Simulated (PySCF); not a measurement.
**Electric field gradients and quadrupole coupling constants**

C8H14Ge.
Structure used (PBE0-D3(BJ)/def2-SVP), in Å, numbered top down from 1:
```
atom  x, y, z in Å
C1     4.195   -1.254    0.223
C2     3.063   -0.928   -0.083
Ge3    1.278   -0.410   -0.516
C4     1.002    1.493   -0.157
C5    -0.490    1.796    0.007
C6    -1.202    0.932    1.051
C7    -1.336   -0.567    0.732
C8    -2.138   -0.817   -0.541
C9     0.019   -1.289    0.702
H10    5.196   -1.544    0.486
H11    1.040   -0.761   -1.999
H12    1.454    2.110   -0.948
H13    1.544    1.721    0.776
H14   -1.001    1.695   -0.966
H15   -0.616    2.855    0.290
H16   -2.216    1.339    1.206
H17   -0.681    1.042    2.019
H18   -1.917   -1.003    1.566
H19   -2.322   -1.893   -0.684
H20   -3.116   -0.311   -0.503
H21   -1.616   -0.458   -1.442
H22   -0.102   -2.352    0.440
H23    0.493   -1.258    1.697
```

Field gradients from the PBE0/pcSseg-1 density (PySCF, non-relativistic), principal values in atomic units, ordered |Vxx| ≤ |Vyy| ≤ |Vzz|:

```json
{"atom": "Ge3", "Vxx": "-0.3862", "Vyy": "-0.4708", "Vzz": "0.8570"}
```

**Question.** Find the asymmetry η = (Vxx − Vyy)/Vzz and the couplings χ = eQV/h (234.96 MHz × Q in barn × V in au), with Q(73Ge) = −0.196 b.

**Answer.** 
```
atom                    environment  nucleus     η  χzz (MHz)  χxx (MHz)  χyy (MHz)
 Ge3  germanium bonded to 3 C and H     73Ge  0.10     -39.47      17.79      21.68
```

**Question.** What is Vzz at Ge3 in SI units (1 au = 9.71736 × 10²¹ V/m²)?

**Answer.** 0.8570 au = 8.328 × 10²¹ V/m².

**Question.** And the gradient at the other heavy atoms, for which no coupling is worked out here?

**Answer.** 
| atom | environment | Vzz (au) | η |
| --- | --- | --- | --- |
| C1 | terminal alkyne carbon | -0.327 | 0.02 |
| C2 | alkyne carbon | -0.326 | 0.00 |
| C4 | sp3 carbon bound to germanium | 0.040 | 0.33 |
| C5 | ring CH2 carbon | 0.054 | 0.91 |
| C6 | ring CH2 carbon | -0.037 | 0.38 |
| C7 | sp3 CH carbon | -0.049 | 0.66 |
| C8 | methyl carbon | 0.026 | 0.40 |
| C9 | sp3 carbon bound to germanium | 0.036 | 0.37 |

**Question.** What couplings would deuterons (Q(2H) = 0.00286 b) have in place of the hydrogens, at this geometry?

**Answer.** 
```csv
atom,bonded to,bond length (Å),Vzz (au),η,χzz (kHz)
H10,C1,1.076,0.3402,0.00,229
H11,Ge3,1.542,0.1336,0.02,90
H12,C4,1.101,0.2953,0.03,198
H13,C4,1.103,0.2893,0.03,194
H14,C5,1.104,0.2829,0.01,190
H15,C5,1.104,0.2848,0.02,191
H16,C6,1.103,0.2857,0.02,192
H17,C6,1.105,0.2819,0.02,189
H18,C7,1.105,0.2783,0.00,187
H19,C8,1.101,0.2924,0.02,196
H20,C8,1.101,0.2918,0.02,196
H21,C8,1.102,0.2893,0.03,194
H22,C9,1.101,0.2940,0.04,198
H23,C9,1.103,0.2902,0.03,195
```

One conformer (not necessarily the lowest) at the PBE0-D3(BJ)/def2-SVP geometry, without solvent, vibrations or thermal averaging. The calculation is non-relativistic, for germanium too. The basis is small and wasn't made for field gradients, so the couplings can be 20 % off.

These values come from a run that also computed NMR shieldings. Hardware: one thread of an Intel Xeon Platinum 8375C at 2.90 GHz, no GPU, on a shared host. Cost: 1.7 min (with the writing of density and orbital grids), 1.4 GiB resident at most.
